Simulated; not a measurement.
A rate constant, worked out

An elementary step of CH$_{5}$ClFSi (charge -1), singlet ([CH₅FSi ([F][CH2][SiH3]) + Cl]⁻ → [CH₅ClFSi ([F][SiH3][CH2][Cl])]⁻; F–C broken or loosened, F–Si, C–Cl formed or tightened). The start structure is the reactant molecule, and the electronic barrier above it is 0.980 eV by CCSD(T) at an estimated basis limit (MP2 extrapolated from triple and quadruple zeta, plus CCSD(T) − MP2 in triple zeta). Computed with an electronic-structure code (basis: def2-TZVPPD and def2-QZVPPD); correlated methods freeze the cores. Extrapolation: Hartree–Fock as exp(−7.88 √X), correlation as X^−2.97. Harmonic wavenumbers at PBE0-D4/def2-TZVPD, in cm⁻¹:

Start: 121, 132, 160, 319, 334, 534, 636, 718, 816, 874, 947, 997, 1021, 1218, 1283, 1428, 1984, 2198, 2212, 3078, 3138.

Saddle: 462i, 139, 187, 224, 306, 323, 565, 670, 789, 803, 905, 971, 990, 1006, 1080, 1369, 2132, 2190, 2191, 3226, 3336.

Problem. Work out the transition-state-theory rate constant at 600 K from these numbers alone (harmonic vibrations; rotation, path degeneracy and anharmonicity left out), and the Wigner tunnelling factor. Use 1 cm⁻¹ = 1.2398 × 10⁻⁴ eV and k_B = 8.617 × 10⁻⁵ eV/K.

Solution. Zero-point energies, half the sums: start 24148/2 cm⁻¹ = 1.4970 eV; saddle, real modes only, 23402/2 cm⁻¹ = 1.4507 eV.
Barrier with zero-point energy: 0.980 + 1.4507 − 1.4970 = 0.9337 eV.
k_BT = 0.05170 eV, so the barrier is 18.06 k_BT.
Vibrational partition functions from the zero-point level, ln q = −Σ ln(1 − exp(−hν/k_BT)): start 6.552, saddle 5.821.
k = (k_BT/h) exp(ln q‡ − ln q) exp(−E0/k_BT), with log₁₀(k_BT/h in s⁻¹) = 13.10: log₁₀ k = 13.10 + (-0.731 − 18.06)/2.3026 = 4.94, so k ≈ 9 × 10^(4) s⁻¹.
Wigner factor: 1 + (hν‡/k_BT)²/24 = 1 + (1.11)²/24 = 1.05. A change of 1 kcal/mol (0.043 eV) in the barrier would change k by a factor of 2.3 at this temperature.

The T1 diagnostic stays at or below 0.018.

Labels in which every atom is bracketed show which atoms are joined, not bond orders.

For scale, one of the runs: CCSD(T)/def2-TZVPPD, 261 basis functions, launched by `dft run in.yaml --threads 4 --pin off --events-out ev --progress --plain --max-ram 9574MiB`. The run took 2.9 min on 4 CPU threads of an Intel Xeon (shared host), with 6 GiB of host memory at its peak.
